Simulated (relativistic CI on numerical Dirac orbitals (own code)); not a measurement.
# Ions with 20 electrons, Hg⁶⁰⁺ to Es⁷⁹⁺

These numbers are calculated, not measured: Dirac-Coulomb-Breit CI, orbitals from a KLI potential per configuration, a model potential for QED, unscaled Slater integrals (own radial code, finite nucleus).

Configurations in the expansion (outside the closed core [Ne]): 3s²3p⁶3d², 3s²3p⁶4s², 3s²3p⁶3d4s, 3s²3p⁵3d³, 3s3p⁶3d³, 3s²3p⁶3d4p, 3p⁶3d⁴, 3p⁵3d⁵. Double excitations out of closed p, d and f shells are left out; levels of such configurations are missing from the list, as are those of other unlisted configurations, and high levels can miss mixing partners.

Energies above each ion's lowest level, in eV. Levels are followed by their leading LS label, which can pass from one level to another where the coupling changes.

```csv
Ion,3s²3p⁶3d² ³F2,3s²3p⁶3d² ³P0,3s²3p⁶3d² ³F3,3s²3p⁶3d² ³P2,3s²3p⁶3d² ¹G4
Hg⁶⁰⁺,0,27.16,105.31,117.13,120.89
Tl⁶¹⁺,0,27.676,111.79,123.79,127.61
Pb⁶²⁺,0,28.194,118.56,130.74,134.62
Bi⁶³⁺,0,28.714,125.63,137.99,141.93
At⁶⁵⁺,0,29.759,140.73,153.46,157.5
Rn⁶⁶⁺,0,30.285,148.77,161.68,165.78
Fr⁶⁷⁺,?,?,?,?,?
Ra⁶⁸⁺,0,31.342,165.89,179.17,183.36
Ac⁶⁹⁺,0,31.874,174.99,188.46,192.68
Th⁷⁰⁺,0,32.408,184.46,198.11,202.38
Pa⁷¹⁺,0,32.945,194.31,208.15,212.45
Cm⁷⁶⁺,0,35.668,249.71,264.5,268.94
Bk⁷⁷⁺,0,36.221,262.1,277.08,281.53
Cf⁷⁸⁺,0,36.777,274.95,290.12,294.59
Es⁷⁹⁺,0,37.336,288.27,303.63,308.12
```

Task: Fill in the row of Fr⁶⁷⁺.

Result: 3s²3p⁶3d² ³F2 0, 3s²3p⁶3d² ³P0 30.812, 3s²3p⁶3d² ³F3 157.15, 3s²3p⁶3d² ³P2 170.25, 3s²3p⁶3d² ¹G4 174.39 (eV).

The lowest level keeps the configuration 3s²3p⁶3d² and J = 2 throughout.

Between Z = 96 and 99 the energy of 3s²3p⁶3d² ³P0 follows a local power law Z^1.5. For orientation: electrostatic splittings inside a shell grow about linearly with the screened charge, excitations that change n as its square, and fine structure as its fourth power; written in Z itself the exponents are larger, since the screened charge grows faster in proportion.

Time and hardware: 15 timed runs behind this took 0.31 to 0.34 s of wall time each (median 0.32 s), on one thread of Intel Xeon Platinum 8375C (Ice Lake). The hosts were shared with other jobs, which can slow a run.
